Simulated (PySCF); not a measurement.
**C₆ coefficients of unlike pairs at BP86**

Calculated with PySCF 2.14 from the dipole response of each species, C₆(A,B) = (3/π) ∫ α_A(iu) α_B(iu) du, in atomic units, from isotropic polarisabilities. For ions this is the dispersion term alone; charge-induced terms of lower order in 1/R come first.

```json
{"species": "Pt²⁺", "configuration": "[Xe] 4f14 5d8 (3F)", "basis": "def2-TZVPPD with the def2 core potential (60 electrons) (6s5p3d2f1g)", "relativity": "core potential", "α (bohr³)": "8.365", "C₆ (like pair)": "53.78"}
{"species": "At", "configuration": "[Xe] 4f14 5d10 6s2 6p5 (2P)", "basis": "aug-cc-pVTZ-PP with ECP60MDF (6s5p4d2f)", "relativity": "core potential", "α (bohr³)": "41.62", "C₆ (like pair)": "510.7"}
{"species": "I", "configuration": "[Kr] 4d10 5s2 5p5 (2P)", "basis": "aug-cc-pVQZ-PP with ECP28MDF (7s7p5d3f2g)", "relativity": "core potential", "α (bohr³)": "34.57", "C₆ (like pair)": "375.3"}
```

Question: Estimate C₆ for At with Pt²⁺.

Answer: The integral gives 150.2. The combination rule 2 C_A C_B / (C_A α_B/α_A + C_B α_A/α_B) gives 148.4 and the geometric mean 165.7.

No spin-orbit coupling is included.

The other pairs:

| pair | C₆ |
| --- | --- |
| I, Pt²⁺ | 129.7 |
| I, At | 437.6 |
